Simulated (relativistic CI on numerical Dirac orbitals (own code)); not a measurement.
# Line list: Electric-dipole lines, Rn LXXX

Method of calculation: Dirac-Coulomb-Breit CI, separate exchange-only KLI orbitals for each configuration, QED by a radiative potential, unscaled Slater integrals (own radial code, finite nucleus).

Configuration list (outside the closed core 1s2): 2s2 2p3, 2s 2p4, 2p5, 2s2 2p2 3s, 2p4 3s, 2s2 2p2 3p, 2p4 3p, 2s2 2p2 3d, 2p4 3d, 2s 2p3 3s, 2s 2p3 3p, 2s 2p3 3d, 2s2 2p2 4s, 2s2 2p2 4p, 2s2 2p2 4d, 2s2 2p2 4f. Levels of other configurations are missing.

```csv
λ vac (nm),Lower,Upper,A (s⁻¹),log gf,S velocity/length
0.07799,2s2 2p3 2D°_5/2 [3],2s2 2p2 3d 2F_7/2 [127],2.79e+15,0.31,1.00
0.07818,2s2 2p3 2P°_3/2 [1],2s2 2p2 3d 2D_3/2 [49],3.20e+15,0.07,0.99
0.07821,2s2 2p3 2P°_3/2 [1],2s2 2p2 3d 2D_5/2 [48],3.58e+15,0.30,1.00
0.07829,2s 2p4 4P_5/2 [5],2s 2p3 3d 4D°_5/2 [160],3.15e+15,0.24,0.99
0.07832,2s 2p4 4P_5/2 [5],2s 2p3 3d 4F°_7/2 [157],2.58e+15,0.28,1.00
0.09368,2s 2p4 2D_5/2 [10],2s 2p3 3d 2F°_7/2 [192],2.90e+15,0.48,1.00
0.09379,2s2 2p3 4S°_3/2 [2],2s2 2p2 3d 2D_5/2 [55],2.67e+15,0.33,0.99
0.09384,2s2 2p3 2P°_3/2 [8],2s2 2p2 3d 2D_5/2 [141],3.37e+15,0.43,1.00
0.09388,2s2 2p3 2D°_5/2 [3],2s2 2p2 3d 2F_7/2 [56],4.40e+15,0.67,1.00
0.09390,2s2 2p3 4S°_3/2 [2],2s2 2p2 3d 2F_5/2 [54],1.70e+15,0.13,1.00
0.09413,2s2 2p3 2P°_3/2 [1],2s2 2p2 3d 2D_5/2 [20],2.77e+15,0.34,1.00
0.09414,2s 2p4 2D_3/2 [12],2s 2p3 3d 2D°_5/2 [198],4.72e+15,0.58,1.00
0.09419,2s 2p4 4P_5/2 [5],2s 2p3 3d 4D°_7/2 [75],3.80e+15,0.61,1.00
0.09423,2s 2p4 4P_5/2 [5],2s 2p3 3d 4D°_5/2 [74],2.10e+15,0.22,0.99
0.09429,2s 2p4 2D_5/2 [10],2s 2p3 3d 2D°_5/2 [186],3.47e+15,0.44,0.99
0.09435,2s 2p4 4P_3/2 [9],2s 2p3 3d 4D°_5/2 [181],3.01e+15,0.38,1.00
0.09437,2s 2p4 2P_3/2 [7],2s 2p3 3d 2D°_5/2 [79],3.98e+15,0.50,1.00
0.09440,2s 2p4 2D_5/2 [10],2s 2p3 3d 2F°_7/2 [184],2.32e+15,0.39,1.00
0.27395,2s2 2p2 3d 2D_3/2 [19],2s2 2p2 4f 2F°_5/2 [86],5.72e+14,0.59,0.99
0.28509,2s2 2p2 3d 2D_5/2 [20],2s2 2p2 4f 2F°_7/2 [87],5.83e+14,0.75,0.99
```

Terms are leading LS components. Brackets give the number of a level in order of energy, since labels repeat. The list gives strong lines, with weight on those to low levels, among the lowest 200 of 359 levels, so that lines to higher ones, which can be the strongest, are missing. Levels whose partners in the same complex of configurations lie outside the list can be far off, and so can their lines. Rates are taken at the computed energies, electric ones in the length gauge. A velocity-to-length ratio far from 1 marks an uncertain rate.

At this charge energies of transitions that change n are usually good to better than 1 %, and those within a shell (Δn = 0) to a few per cent.

LS names give the leading component of a level, which can be under half, so a name can repeat, a term be missing and a line seem to break the LS rules.

Time and hardware: the calculation behind this took 1.1 s (wall time) on one thread (processor not recorded).
